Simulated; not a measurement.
The numbers below are computed, except where a source is named.
Ac+, configuration [Rn] 7s2. Code: a radial shooting solver on a logarithmic mesh with Libxc functionals. Model: Dirac Kohn-Sham, PBE, spin-unpolarised, spherical densities, point nucleus.

Spin-orbit splittings of the eigenvalues, e(l+1/2) - e(l-1/2), with zeta = 2 splitting/(2l+1) and mean radii in bohr:

| shell | occ. | splitting (eV) | zeta (eV) | <r> j=l-1/2 | <r> j=l+1/2 |
|---|---|---|---|---|---|
| 2p | 6 | 3251 | 2168 | 0.04832 | 0.05815 |
| 3p | 6 | 742.5 | 495.0 | 0.1455 | 0.1632 |
| 3d | 10 | 153.1 | 61.23 | 0.1410 | 0.1463 |
| 4p | 6 | 190.2 | 126.8 | 0.3365 | 0.3724 |
| 4d | 10 | 35.24 | 14.09 | 0.3710 | 0.3819 |
| 4f | 14 | 8.874 | 2.535 | 0.3761 | 0.3817 |
| 5p | 6 | 42.64 | 28.43 | 0.7480 | 0.8281 |
| 5d | 10 | 6.170 | 2.468 | 0.9449 | 0.9745 |
| 6p | 6 | 6.827 | 4.551 | 1.798 | 2.026 |

Run time: the run behind this took 0.2 s of wall time on one thread (processor not recorded).
